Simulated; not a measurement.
Species: Rg I. Configuration: [Rn] 5f14 6d9 7s2 (a chosen configuration; the ground configuration is not known).

Method: Dirac Kohn-Sham, PBE, spin-unpolarised, spherical densities, finite nucleus; open shells fill j = l - 1/2 first; Fermi nuclear charge, rms radius 6.05 fm (estimated from 0.836 A^(1/3) + 0.57 fm); computed with a radial shooting solver on a logarithmic mesh with Libxc functionals.

Energy parts (eV):
total: -1257097.85
kinetic: 1775771.72
electron-nucleus: -3464253.30
Hartree: 450167.34
exchange-correlation: -18783.60

Orbitals (lengths in bohr, moments of r in powers of bohr):
| orbital | occ. | eigenvalue (eV) | <r^4> | <1/r> | small-component weight |
|---|---|---|---|---|---|
| 1s1/2 | 2 | -186713.3 | 6.627e-08 | 181.6 | 2.01e-01 |
| 2s1/2 | 2 | -37756.26 | 7.993e-06 | 48.51 | 4.95e-02 |
| 2p1/2 | 2 | -36795.64 | 4.174e-06 | 49.16 | 5.02e-02 |
| 2p3/2 | 4 | -26496.77 | 0.00001222 | 28.44 | 3.81e-02 |
| 3s1/2 | 2 | -10081.02 | 0.0002878 | 17.03 | 1.74e-02 |
| 3p1/2 | 2 | -9605.398 | 0.0002320 | 17.09 | 1.75e-02 |
| 3p3/2 | 4 | -7121.736 | 0.0005028 | 11.58 | 1.39e-02 |
| 3d3/2 | 4 | -6368.903 | 0.0003030 | 11.48 | 1.38e-02 |
| 3d5/2 | 6 | -5939.434 | 0.0003688 | 10.64 | 1.30e-02 |
| 4s1/2 | 2 | -2856.941 | 0.005420 | 7.246 | 6.76e-03 |
| 4p1/2 | 2 | -2623.659 | 0.005220 | 7.176 | 6.69e-03 |
| 4p3/2 | 4 | -1919.154 | 0.01015 | 5.303 | 5.30e-03 |
| 4d3/2 | 4 | -1554.270 | 0.009653 | 5.135 | 5.07e-03 |
| 4d5/2 | 6 | -1439.319 | 0.01134 | 4.837 | 4.79e-03 |
| 4f5/2 | 6 | -960.1625 | 0.009365 | 4.622 | 4.43e-03 |
| 4f7/2 | 8 | -926.4905 | 0.01009 | 4.511 | 4.31e-03 |
| 5s1/2 | 2 | -728.3958 | 0.07947 | 3.340 | 2.54e-03 |
| 5p1/2 | 2 | -624.5679 | 0.08697 | 3.240 | 2.43e-03 |
| 5p3/2 | 4 | -424.8220 | 0.1687 | 2.514 | 1.87e-03 |
| 5d3/2 | 4 | -273.1106 | 0.2264 | 2.309 | 1.63e-03 |
| 5d5/2 | 6 | -244.6701 | 0.2690 | 2.186 | 1.52e-03 |
| 5f5/2 | 6 | -66.9731 | 0.6297 | 1.801 | 1.08e-03 |
| 5f7/2 | 8 | -61.1485 | 0.6991 | 1.754 | 1.04e-03 |
| 6s1/2 | 2 | -126.1834 | 1.447 | 1.471 | 7.36e-04 |
| 6p1/2 | 2 | -89.4893 | 1.971 | 1.357 | 6.41e-04 |
| 6p3/2 | 4 | -49.4161 | 4.730 | 1.040 | 4.24e-04 |
| 6d3/2 | 4 | -9.1039 | 22.66 | 0.7534 | 2.24e-04 |
| 6d5/2 | 5 | -6.2810 | 35.57 | 0.6867 | 1.87e-04 |
| 7s1/2 | 2 | -8.8806 | 86.22 | 0.5059 | 9.90e-05 |

The highest occupied level is 6d5/2 at -6.281 eV. Summed over all electrons, <r^2> = 79.77 bohr^2, which gives a Langevin (diamagnetic) susceptibility term of -63.2 x 10^-6 cm^3/mol. The density falls to 0.001 e/bohr^3 at r = 4.39 bohr. The electron density at the nucleus is 3.199e+07 e/bohr^3.

The calculation behind this took 0.21 s of wall time on one thread (processor not recorded).
